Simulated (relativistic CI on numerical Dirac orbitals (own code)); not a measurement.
**Energy levels of Bk XCVI**

These numbers are calculated, not measured: Dirac-Coulomb-Breit CI, separate exchange-only KLI orbitals for each configuration, model QED (radiative potential, 1s self-energy scaled to tabulated hydrogen-like ionisation energies), unscaled Slater integrals (own radial code, finite nucleus).

Configuration list: 1s², 1s2s, 1s2p, 1s3s, 1s3p, 1s3d, 1s4s, 1s4p, 1s4d, 1s4f, 1s5s, 1s5p, 1s5d, 1s5f, 1s5g, 1s6s, 1s6p, 1s6d, 2s². Levels of other configurations are missing.

| No. | Configuration | Term | J | E (Ry) | % | Next component (%) | Landé g | Lifetime (s) |
| --- | --- | --- | --- | --- | --- | --- | --- | --- |
| 1 | 1s² | ¹S | 0 | 0.0 | 100 |  |  |  |
| 2 | 1s2s | ³S | 1 | 7987.5 | 100 |  | 1.758 | 4.55e-15 |
| 3 | 1s2p | ³P° | 1 | 7998.3 | 67 | 33 ¹P° | 1.090 | 2.65e-17 |
| 4 | 1s2p | ³P° | 0 | 8008.7 | 100 |  |  |  |
| 5 | 1s2s | ¹S | 0 | 8009.5 | 100 |  |  |  |
| 6 | 1s2p | ³P° | 2 | 8416.1 | 100 |  | 1.353 | 2.06e-15 |
| 7 | 1s2p | ¹P° | 1 | 8421.0 | 67 | 33 ³P° | 1.179 | 1.63e-17 |
| 8 | 1s3s | ³S | 1 | 9600.8 | 100 |  | 1.786 | 6.92e-16 |
| 9 | 1s3p | ³P° | 1 | 9603.4 | 67 | 33 ¹P° | 1.119 | 9.03e-17 |
| 10 | 1s3p | ³P° | 0 | 9606.0 | 100 |  |  | 3.46e-16 |
| 11 | 1s3s | ¹S | 0 | 9606.5 | 100 |  |  | 7.57e-16 |
| 12 | 1s3p | ³P° | 2 | 9728.0 | 100 |  | 1.381 | 6.79e-16 |
| 13 | 1s3d | ³D | 2 | 9728.6 | 60 | 40 ¹D | 0.980 | 1.45e-16 |
| 14 | 1s3d | ³D | 1 | 9729.3 | 100 |  | 0.558 | 1.52e-16 |
| 15 | 1s3p | ¹P° | 1 | 9729.6 | 67 | 33 ³P° | 1.225 | 5.18e-17 |
| 16 | 1s3d | ³D | 3 | 9759.2 | 100 |  | 1.245 | 1.83e-16 |
| 17 | 1s3d | ¹D | 2 | 9759.7 | 60 | 40 ³D | 1.099 | 1.73e-16 |
| 18 | 1s4s | ³S | 1 | 10144.9 | 100 |  | 1.796 | 1.10e-15 |
| 19 | 1s4p | ³P° | 1 | 10145.9 | 67 | 33 ¹P° | 1.129 | 2.14e-16 |
| 20 | 1s4p | ³P° | 0 | 10146.9 | 100 |  |  | 6.11e-16 |
| 21 | 1s4s | ¹S | 0 | 10147.2 | 100 |  |  | 1.17e-15 |
| 22 | 1s4p | ³P° | 2 | 10197.7 | 100 |  | 1.391 | 1.09e-15 |
| 23 | 1s4d | ³D | 2 | 10198.0 | 60 | 40 ¹D | 0.990 | 3.26e-16 |
| 24 | 1s4d | ³D | 1 | 10198.3 | 100 |  | 0.575 | 3.46e-16 |
| 25 | 1s4p | ¹P° | 1 | 10198.4 | 67 | 33 ³P° | 1.242 | 1.20e-16 |
| 26 | 1s4f | ³F° | 3 | 10211.1 | 57 | 43 ¹F° | 0.969 | 7.75e-16 |
| 27 | 1s4d | ³D | 3 | 10211.1 | 100 |  | 1.256 | 4.22e-16 |
| 28 | 1s4f | ³F° | 2 | 10211.2 | 100 |  | 0.712 | 7.76e-16 |
| 29 | 1s4d | ¹D | 2 | 10211.2 | 60 | 40 ³D | 1.113 | 3.90e-16 |
| 30 | 1s4f | ³F° | 4 | 10217.2 | 100 |  | 1.188 | 8.25e-16 |
| 31 | 1s4f | ¹F° | 3 | 10217.3 | 57 | 43 ³F° | 1.067 | 8.25e-16 |
| 32 | 1s5s | ³S | 1 | 10388.7 | 100 |  | 1.800 | 1.82e-15 |
| 33 | 1s5p | ³P° | 1 | 10389.2 | 67 | 33 ¹P° | 1.133 | 4.18e-16 |
| 34 | 1s5p | ³P° | 0 | 10389.7 | 100 |  |  | 1.06e-15 |
| 35 | 1s5s | ¹S | 0 | 10389.9 | 100 |  |  | 1.90e-15 |
| 36 | 1s5p | ³P° | 2 | 10415.4 | 100 |  | 1.396 | 1.80e-15 |
| 37 | 1s5d | ³D | 2 | 10415.5 | 60 | 40 ¹D | 0.995 | 6.19e-16 |
| 38 | 1s5d | ³D | 1 | 10415.7 | 100 |  | 0.583 | 6.58e-16 |
| 39 | 1s5p | ¹P° | 1 | 10415.7 | 67 | 33 ³P° | 1.250 | 2.31e-16 |
| 40 | 1s5f | ³F° | 3 | 10422.2 | 57 | 43 ¹F° | 0.974 | 1.47e-15 |
| 41 | 1s5d | ³D | 3 | 10422.2 | 100 |  | 1.261 | 8.08e-16 |
| 42 | 1s5f | ³F° | 2 | 10422.3 | 100 |  | 0.719 | 1.47e-15 |
| 43 | 1s5d | ¹D | 2 | 10422.3 | 60 | 40 ³D | 1.120 | 7.41e-16 |
| 44 | 1s5g | ³G | 4 | 10425.4 | 55 | 45 ¹G | 0.970 | 2.63e-15 |
| 45 | 1s5f | ³F° | 4 | 10425.4 | 100 |  | 1.193 | 1.57e-15 |

Energies count from the lowest computed level; ° marks odd parity; lifetimes are radiative, by E1, M1, E2, M2 decay to levels of this space only; some are left blank where a channel outside the calculation adds to the decay or the decay crosses a small, uncertain gap.

The mean weight of the leading LS term, summed over parents, in these 45 levels is 85 %, and that of the leading jj configuration (from the same eigenvectors) 100 %, so jj coupling describes them better and the LS labels are nominal.

At this charge energies of transitions that change n are usually good to better than 1 %, and those within a shell (Δn = 0) to a few per cent.

LS names give the leading component of a level, which can be under half, so a name can repeat, a term be missing and a line seem to break the LS rules.

Run time: a run of the calculation behind this took 1.4 s of wall time on one thread (processor not recorded).
